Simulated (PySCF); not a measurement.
Br₂Sb, doublet, at a GFN2-xTB geometry (the spin is typed, not shown lowest) (all electrons, no relativity); CASSCF(7,5)/STO-3G (PySCF).

A correct input:

The PySCF input:
```python
from pyscf import gto, scf, mcscf
import numpy

mol = gto.M(
    atom='''
Sb    0.74613090    0.51478625    0.40717861
Br   -0.84875546    1.03990910   -1.52640694
Br   -0.23846385   -1.79002621    0.93308954
''',
    basis='sto-3g',
    spin=1,
    verbose=4,
)

mf = scf.ROHF(mol)
mf.kernel()
mc = mcscf.CASSCF(mf, 5, 7)
mc.fix_spin_(ss=0.75)
mc.kernel()
occ = numpy.linalg.eigvalsh(mc.fcisolver.make_rdm1(mc.ci, mc.ncas, mc.nelecas))[::-1]
ss = mc.fcisolver.spin_square(mc.ci, mc.ncas, mc.nelecas)[0]
print('natural occupations', occ.round(4), ' <S^2>', round(ss, 4))
```

It converges to -11340.80155 Eh.

Edit:
```diff
 mf.kernel()
-mc = mcscf.CASSCF(mf, 5, 7)
+mc = mcscf.CASSCF(mf, 7, 5)
 mc.fix_spin_(ss=0.75)
```

Q: What happens when this is run?

A: The numbers of orbitals and electrons are swapped; PySCF takes orbitals first. Five electrons in 7 orbitals is a valid space in itself, but here the core plus 7 active orbitals need more than the 63 orbitals that STO-3G provides. The run stops with an error: `AssertionError`.

Edit:
```diff
 mf.kernel()
-mc = mcscf.CASSCF(mf, 5, 7)
+mc = mcscf.CASSCF(mf, 64, 7)
 mc.fix_spin_(ss=0.75)
```

Q: Predict the outcome of the edited job.

A: The active space reaches past the basis. The run stops with an error: `AssertionError`.

Edit:
```diff
 mc.fix_spin_(ss=0.75)
+mc.max_cycle_macro = 1
 mc.kernel()
```

Q: What happens when this is run?

A: max_cycle_macro is too small. The run doesn't converge: `1-step CASSCF not converged,   1 macro ( 21 JK   4 micro) steps`.
